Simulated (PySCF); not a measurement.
The PySCF input:
```python
from pyscf import gto, scf, dft

mol = gto.Mole()
mol.atom = '''
    N     0.000000   -0.000000    0.000000
    H     0.045077    3.083165   -0.058345
    H     0.882651   -0.526736    0.017100
    H    -0.897677   -0.500986    0.002349
'''
mol.basis = '6-31g'
mol.charge = 1
mol.spin = 1
mol.verbose = 5
mol.build()

mf = dft.UKS(mol)
mf.xc = 'pbe0'
mf.kernel()
mo_i, mo_e, stable_i, stable_e = mf.stability(internal=True, external=False, return_status=True, nroots=6, tol=1e-6)
print('internally stable:', stable_i, ' externally stable:', stable_e)
if not stable_i:
    umf = mf.copy()
    umf.scf_summary = {}
    umf.kernel(umf.make_rdm1(mo_i, mf.mo_occ))
mf.analyze()
```

Question: What HOMO energy does PBE0/6-31G (PySCF) give?

Answer: -15.25 eV

Question: What is the computed total energy (PBE0/6-31G)?

Answer: -55.903867 Ha

Question: What number of basis functions does PBE0/6-31G give?

Answer: 15

Question: Estimate the <S^2> that PBE0/6-31G returns for this input.

Answer: 1.421

These values belong to the state on which the SCF converged, which isn't shown to be the lowest.
